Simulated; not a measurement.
Results of a calculation; reference values are marked as such.
Neutral flerovium, 114 electrons, occupied as [Rn] 5f14 6d10 7s2 7p2 (a chosen configuration; the ground configuration is not known).

Code: a radial shooting solver on a logarithmic mesh with Libxc functionals. Model: scalar-relativistic Kohn-Sham, r2SCAN, spin-polarised, spherical densities, finite nucleus; open shells are filled with parallel spins first (spin-orbit coupling, left out, can overturn this in heavy ions); meta-GGA in the generalised Kohn-Sham scheme; Fermi nuclear charge, rms radius 6.1 fm (estimated from 0.836 A^(1/3) + 0.57 fm).

Energy parts (hartree):
part                        energy
total                  -49237.3133
kinetic                 66244.5027
electron-nucleus      -132182.0677
Hartree                 17405.8625
exchange-correlation     -705.6109

Orbitals (lengths in bohr, moments of r in powers of bohr; r(max) is where P^2 peaks):
orbital  occ.  eigenvalue (hartree)   <1/r>      <r^2>      <r^4>    r(max)
1s up       1             -7424.340   196.4  0.0001318  5.537e-08  0.005005
1s down     1             -7424.339   196.4  0.0001318  5.537e-08  0.005005
2s down     1             -1526.964   46.36   0.001910  6.644e-06   0.03306
2s up       1             -1526.964   46.36   0.001910  6.644e-06   0.03306
2p up       3             -1131.599   32.17   0.002035  8.425e-06   0.03107
2p down     3             -1131.599   32.17   0.002035  8.425e-06   0.03107
3s up       1             -411.8988   16.42    0.01248  0.0002377   0.09611
3s down     1             -411.8986   16.42    0.01248  0.0002377   0.09611
3p up       3             -306.5097   12.61    0.01525  0.0003653    0.1053
3p down     3             -306.5095   12.61    0.01525  0.0003653    0.1053
3d up       5             -244.7956   11.29    0.01311  0.0002979   0.08761
3d down     5             -244.7955   11.29    0.01311  0.0002979   0.08761
4s up       1             -119.1514   7.154    0.05571   0.004420    0.2134
4s down     1             -119.1511   7.154    0.05571   0.004419    0.2134
4p up       3             -85.03372   5.751    0.07141   0.007363    0.2403
4p down     3             -85.03341   5.751    0.07141   0.007363    0.2403
4d up       5             -61.47836   5.127    0.07724   0.009006    0.2434
4d down     5             -61.47804   5.127    0.07723   0.009005    0.2434
4f up       7             -39.97541   4.754    0.06958   0.008111    0.2051
4f down     7             -39.97510   4.754    0.06958   0.008111    0.2051
5s up       1             -31.55152   3.376     0.2149    0.06384    0.4253
5s down     1             -31.55056   3.376     0.2149    0.06384    0.4253
5p up       3             -20.23261   2.743     0.2903     0.1180    0.4891
5p down     3             -20.23194   2.743     0.2902     0.1180    0.4891
5d up       5             -11.57652   2.350     0.3701     0.1996    0.5368
5d down     5             -11.57571   2.350     0.3701     0.1996    0.5368
6s up       1              -6.04288   1.558     0.8744      1.069    0.8368
6s down     1              -6.04036   1.558     0.8750      1.071    0.8368
5f up       7              -3.66801   1.926     0.5240     0.4512    0.5875
5f down     7              -3.66680   1.926     0.5240     0.4512    0.5874
6p up       3              -2.90902   1.191      1.375      2.735     1.017
6p down     3              -2.90899   1.191      1.376      2.730     1.017
6d up       5              -0.64901  0.8360      2.789      13.27     1.293
6d down     5              -0.64238  0.8448      2.691      11.93     1.292
7s up       1              -0.59969  0.5842      5.503      47.00     1.901
7s down     1              -0.56348  0.6054      5.106      39.39     1.872
7p up       2              -0.14182  0.3575      14.12      336.0     2.837

The highest occupied level is 7p up at -3.859 eV. The spin density at the nucleus is -240.0 e/bohr^3 (1s -4.0, 2s 2.5, 3s 1.5, 4s 0.5, 5s 1.7, 6s 6.5, 7s -248.8). The density falls to 0.001 e/bohr^3 at r = 4.82 bohr.

The calculation behind this took 0.36 s (wall time) on one thread (processor not recorded).
